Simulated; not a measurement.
**Question.** Predict a relaxed structure of Al(NH3)Me3 (C3H12AlN), charge 0, singlet, at PBE-D4/def2-SVP.

**Answer.** 
Cartesian coordinates in Å:
```
Al 0.1350 -0.1754 0.1685
C 1.8249 -0.3991 -0.8667
C -1.1485 -1.7017 0.1610
C 0.2169 0.9404 1.8193
N -0.8881 1.1536 -1.1070
H -0.3813 2.0434 -1.2198
H -1.8256 1.3845 -0.7477
H -1.0159 0.7582 -2.0497
H 2.5280 -1.0735 -0.3285
H 2.3795 0.5535 -1.0213
H 1.6733 -0.8579 -1.8693
H -0.7633 -2.5409 0.7823
H -1.3213 -2.1307 -0.8515
H -2.1454 -1.4448 0.5839
H -0.7849 1.2225 2.2139
H 0.7964 1.8818 1.6899
H 0.7202 0.3860 2.6427
```
Point group C3v (tolerance 0.1 Å). This is one stationary point.

The PBE-D4/def2-SVP relaxation behind this (17 atoms in its input) took 12 s of wall time on 4 threads of Arm Neoverse N1. The host was shared, and the program was a development build.
